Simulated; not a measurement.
Ligand exchange: CHF3 + C3H9AlS → CHF3S + C3H9Al

Gas-phase species: CHF3 (trifluoromethane) `FC(F)F`, singlet; C3H9AlS `C[CH2][Al]([CH3])[SH]`, singlet; CHF3S (trifluoromethanethiol) `FC(F)(F)S`, singlet; C3H9Al `C[CH2][AlH][CH3]`, singlet. The partners trade H for SH: C–H and Al–SH bonds give way to C–SH and Al–H.

Shapes, held fixed at every level: PBE0-D4/def2-TZVP. Flexible molecules stand in one conformer, not always the lowest. Programs: an electronic-structure code. The zero-point and thermal change to 298 K, harmonic and unscaled (PBE0-D4/def2-TZVP), is -14.6 kJ/mol.

```csv
level,kind,ΔH(298 K) (kJ/mol),less CCSD(T)/CBS estimate
HF/def2-TZVPP,Hartree–Fock,+185.5,+3.8
r2SCAN-D4/def2-TZVPP,meta-GGA,+176.0,-5.7
wB97M-V/def2-TZVPP,range-separated hybrid,+172.0,-9.7
wB97X-V/def2-TZVPP,range-separated hybrid,+170.8,-10.9
B2PLYP/def2-TZVPP,double hybrid,+179.4,-2.3
MP2/def2-TZVPP,perturbation theory,+188.5,+6.8
CCSD/def2-SVP,coupled cluster or CI,+176.0,-5.7
CCSD(T)/CBS estimate,coupled cluster or CI,+181.7,0.0
```

The highest level, CCSD(T)/CBS estimate, gives ΔH(298 K) = +181.7 kJ/mol; the levels span +170.8 to +188.5. The column of differences is taken from that level and isn't an error. No measured value is set beside it here. The CBS estimate extrapolates MP2 from def2-TZVPP and def2-QZVPP and adds CCSD(T) − MP2 in the triple-zeta set, cores frozen.

Time and hardware: 32 timed runs behind this (inputs of 5 to 14 atoms) took 0.5 s to 2.8 min of wall time each (median 4.9 s), on 2 to 4 threads of various Arm Neoverse and Intel Xeon processors (where recorded). Some hosts were shared, and the program was a development build.
